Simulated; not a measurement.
Gas-phase electronic energies from the program, PBE0-D4/def2-TZVP geometries. CBS: MP2 limit from def2 TZ/QZ plus the TZ coupled-cluster correction, frozen cores. This one scheme is used for every species. DFT in def2-TZVPP. B3LYP here is the variant with VWN-RPA as its local correlation; programs differ in this. Each species was taken in one conformer, which may not be the lowest.

Reaction (ligand exchange at the Si–O bond): `NBO[SiH2]Cl` + `CCS` → `CCS[SiH2]Cl` + `NBO`

`NBO[SiH2]Cl`:

Cartesian coordinates in Å:
```
N 1.078 1.386 -1.270
B 0.043 0.716 -0.625
O 0.346 -0.161 0.394
Si -0.604 -1.163 1.256
Cl -0.880 -2.926 0.244
H 0.919 2.039 -2.014
H 2.046 1.245 -1.033
H -1.097 0.911 -0.950
H 0.093 -1.476 2.519
H -1.943 -0.572 1.479
```

`CCS`:

Z-matrix (Å, degrees):
```
C
C 1 1.514
H 1 1.094 2 110.6
H 1 1.091 2 111.0 3 120.4
H 1 1.093 2 111.0 3 -119.6
S 2 1.813 1 114.1 3 -177.2
H 2 1.092 1 111.5 3 58.7
H 2 1.093 1 110.8 3 -60.2
H 6 1.343 2 96.8 1 -62.2
```

`CCS[SiH2]Cl`:

Z-matrix (Å, degrees):
```
C
C 1 1.513
H 1 1.092 2 111.5
H 1 1.094 2 110.0 3 -119.6
H 1 1.091 2 111.0 3 120.4
S 2 1.829 1 114.0 3 -63.5
H 2 1.092 1 111.1 3 179.5
H 2 1.092 1 112.0 3 59.9
Si 6 2.107 2 101.3 1 76.6
Cl 9 2.062 6 111.8 2 59.8
H 9 1.479 6 106.0 2 178.8
H 9 1.481 6 113.3 2 -58.8
```

`NBO`:

```xyz
7

N     0.396   -0.406    0.905
B     0.102    0.189   -0.324
O    -1.198    0.189   -0.762
H    -0.308   -0.835    1.483
H     1.324   -0.441    1.283
H     0.982    0.686   -0.974
H    -1.298    0.618   -1.611
```

```json
{"level": "PBE-D4", "ΔE (kJ/mol)": "24.2"}
{"level": "r2SCAN-D4", "ΔE (kJ/mol)": "37.1"}
{"level": "ωB97X-V", "ΔE (kJ/mol)": "41.5"}
{"level": "B2PLYP", "ΔE (kJ/mol)": "46.8"}
{"level": "B3LYP", "ΔE (kJ/mol)": "48.5"}
{"level": "HF/def2-TZVPP", "ΔE (kJ/mol)": "66.6"}
{"level": "HF/CBS(def2)", "ΔE (kJ/mol)": "68.7"}
{"level": "CCSD/CBS(def2)", "ΔE (kJ/mol)": "44.9"}
```

(1) What does CCSD(T)/CBS give? (An estimate is asked.)

Largest T1 diagnostic among the species: 0.012.

Answers

(1) Computed: +40.5 kJ/mol. The listed levels differ from it by -16.3, -3.4, 1.0, 6.3, 8.0, 26.1, 28.2, 4.4 kJ/mol.

In def2-TZVPP, CCSD(T) changes the Hartree–Fock value by −22.0 kJ/mol (the triples alone add −4.4 kJ/mol) and MP2 changes it by −26.5 kJ/mol. From PBE to PBE0 (25 % exact exchange), in def2-TZVPP and without D4, ΔE moves by +4.9 kJ/mol. The D4 term adds −7.3 kJ/mol with B3LYP and −4.0 kJ/mol with PBE0; it sums over pairs of atoms, weighted by their polarisabilities, and B3LYP, whose exchange is more repulsive, gets the larger term.

CCSD(T)/CBS has its own doubt, a few kJ/mol and more with outer-core shells, so smaller differences from it don't rank the levels.

Wall times of runs on species here (7 to 12 atoms): PBE-D4/def2-TZVPP single point (4 runs), 1.5 to 3.1 s each; PBE0-D4/def2-TZVPP single point (4 runs), 1.6 to 4.3 s each; r2SCAN-D4/def2-TZVPP single point (4 runs), 2.3 to 6.5 s each; PBE0-D4/def2-TZVP relaxation (4 runs), 11 to 63 s each; PBE0-D4/def2-TZVP vibrational analysis (3 runs), 50 s to 3.3 min each; CCSD(T)/def2-TZVPP single point (4 runs), 15 s to 4.1 min each. They ran on 2 to 4 threads of various Arm Neoverse and Intel Xeon processors (where recorded). Some hosts were shared, so the times are rough. The program was a development build.
